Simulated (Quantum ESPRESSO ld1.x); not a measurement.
Results of a calculation; reference values are marked as such.
Species: neutral berkelium. Configuration: [Rn] 5f9 7s2. Level of theory: Dirac Kohn-Sham, PBEsol, spin-unpolarised, spherical densities, point nucleus; open shells are shared between the two j in proportion to 2j + 1 (ld1.x of Quantum ESPRESSO 7.5).

Spin-orbit splittings of the eigenvalues, e(l+1/2) - e(l-1/2), with zeta = 2 splitting/(2l+1) and mean radii in bohr:

[
 {"shell": "2p", "occ.": "6", "splitting (eV)": "5000", "zeta (eV)": "3333", "<r> j=l-1/2": "0.04176", "<r> j=l+1/2": "0.05271"},
 {"shell": "3p", "occ.": "6", "splitting (eV)": "1168", "zeta (eV)": "778.8", "<r> j=l-1/2": "0.1271", "<r> j=l+1/2": "0.1467"},
 {"shell": "3d", "occ.": "10", "splitting (eV)": "229.3", "zeta (eV)": "91.70", "<r> j=l-1/2": "0.1261", "<r> j=l+1/2": "0.1318"},
 {"shell": "4p", "occ.": "6", "splitting (eV)": "312.8", "zeta (eV)": "208.5", "<r> j=l-1/2": "0.2909", "<r> j=l+1/2": "0.3289"},
 {"shell": "4d", "occ.": "10", "splitting (eV)": "56.32", "zeta (eV)": "22.53", "<r> j=l-1/2": "0.3235", "<r> j=l+1/2": "0.3345"},
 {"shell": "4f", "occ.": "14", "splitting (eV)": "15.33", "zeta (eV)": "4.379", "<r> j=l-1/2": "0.3190", "<r> j=l+1/2": "0.3243"},
 {"shell": "5p", "occ.": "6", "splitting (eV)": "78.84", "zeta (eV)": "52.56", "<r> j=l-1/2": "0.6217", "<r> j=l+1/2": "0.7023"},
 {"shell": "5d", "occ.": "10", "splitting (eV)": "11.71", "zeta (eV)": "4.685", "<r> j=l-1/2": "0.7742", "<r> j=l+1/2": "0.8022"},
 {"shell": "5f", "occ.": "9", "splitting (eV)": "1.453", "zeta (eV)": "0.4152", "<r> j=l-1/2": "1.227", "<r> j=l+1/2": "1.285"},
 {"shell": "6p", "occ.": "6", "splitting (eV)": "12.14", "zeta (eV)": "8.094", "<r> j=l-1/2": "1.491", "<r> j=l+1/2": "1.769"}
]

The run behind this took 1.5 s (wall time) on one thread (processor not recorded).
